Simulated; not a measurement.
Question: The mean radii <r> (bohr) of the occupied orbitals of an atom or ion are listed with their occupations. Method: scalar-relativistic Kohn-Sham, r2SCAN, spin-polarised, spherical densities, finite nucleus; meta-GGA in the generalised Kohn-Sham scheme; Fermi nuclear charge, rms radius of each element as measured or else 0.836 A^(1/3) + 0.57 fm; computed with a radial shooting solver on a logarithmic mesh with Libxc functionals.

| orbital | occ. | <r> |
|---|---|---|
| 1s up | 1 | 0.01181 |
| 1s down | 1 | 0.01181 |
| 2s up | 1 | 0.04949 |
| 2s down | 1 | 0.04949 |
| 2p up | 3 | 0.04751 |
| 2p down | 3 | 0.04751 |
| 3s up | 1 | 0.1280 |
| 3s down | 1 | 0.1280 |
| 3p up | 3 | 0.1345 |
| 3p down | 3 | 0.1345 |
| 3d up | 5 | 0.1232 |
| 3d down | 5 | 0.1231 |
| 4s up | 1 | 0.2746 |
| 4s down | 1 | 0.2747 |
| 4p up | 3 | 0.2999 |
| 4p down | 3 | 0.2999 |
| 4d up | 5 | 0.3100 |
| 4d down | 5 | 0.3100 |
| 4f up | 7 | 0.2996 |
| 4f down | 7 | 0.2996 |
| 5s up | 1 | 0.5582 |
| 5s down | 1 | 0.5579 |
| 5p up | 3 | 0.6334 |
| 5p down | 3 | 0.6330 |
| 5d up | 5 | 0.7302 |
| 5d down | 5 | 0.7299 |
| 6s up | 1 | 1.233 |
| 6s down | 1 | 1.236 |
| 6p up | 3 | 1.580 |
| 6p down | 3 | 1.575 |
| 5f up | 7 | 1.079 |
| 5f down | 6 | 1.081 |
| 7s up | 1 | 3.467 |

Name the element and its charge. Open shells, if any, are filled with parallel spins first.

Answer: Z = 101, mendelevium, charge +1: Md+ in [Rn] 5f13 7s1. The 1s radius gives Z: for a bare nucleus <r> = (2 gamma + 1)/(2Z) with gamma = sqrt(1 - (Z/c)^2), 0.01164 bohr for Z = 101, and screening makes it slightly larger (0.01181 here). The occupations add up to 100, and the charge is Z minus that.

Cost: the calculation behind this took 0.22 s (wall time) on one thread (processor not recorded).
